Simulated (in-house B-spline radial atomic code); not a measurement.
Ionisation energies along the 74-electron series, configuration [Xe] 4f14 5d6, as differences of self-consistent energies. NIST's values go from ground level to ground level; the uncertainty of those that are theory runs from under 0.1 % in few-electron ions to several per cent in heavy many-electron ones. Computed with a B-spline radial code for spherical atoms: non-relativistic Hartree-Fock, average of the configuration, point nuclei.

This level leaves out relativity, spin-orbit splitting included, which matters for heavy ions.

```tsv
ion	configuration after	ionisation energy (eV)	IE/(q+1)² (eV)	-ε less Coulomb ΔSCF (eV)	tabulated value (eV)	computed minus tabulated (eV)
Os2+	[Xe] 4f14 5d5	28.25	3.1389	1.0818	25	3.25
Ir3+	[Xe] 4f14 5d5	43.37	2.7107	1.0065	40	3.37
Pt4+	[Xe] 4f14 5d5	?	?	?	?	?
Au5+	[Xe] 4f14 5d5	78.58	2.1828	0.9284	74	4.58
Hg6+	[Xe] 4f14 5d5	98.43	2.0088	0.90615	93	5.43
Tl7+	[Xe] 4f14 5d5	119.69	1.8701	0.8898	116	3.69
Pb8+	[Xe] 4f14 5d5	142.30	1.7568	0.87754	138	4.30
Bi9+	[Xe] 4f14 5d5	?	?	?	?	?
Po10+	[Xe] 4f14 5d5	191.45	1.5823	0.86105	186	5.45
```

Problem. Fill in the row of Pt4+.

Solution. ionisation energy (eV): 60.20; IE/(q+1)² (eV): 2.4079; -ε less Coulomb ΔSCF (eV): 0.95978; tabulated value (eV): 56; computed minus tabulated (eV): 4.20.

Problem. Fill in the row of Bi9+.

Solution. ionisation energy (eV): 166.23; IE/(q+1)² (eV): 1.6623; -ε less Coulomb ΔSCF (eV): 0.8682; tabulated value (eV): 161.1; computed minus tabulated (eV): 5.13.

Cost: 18 timed runs behind this needed 0.07 to 0.16 s of wall time each (median 0.09 s), on one thread (processor not recorded).
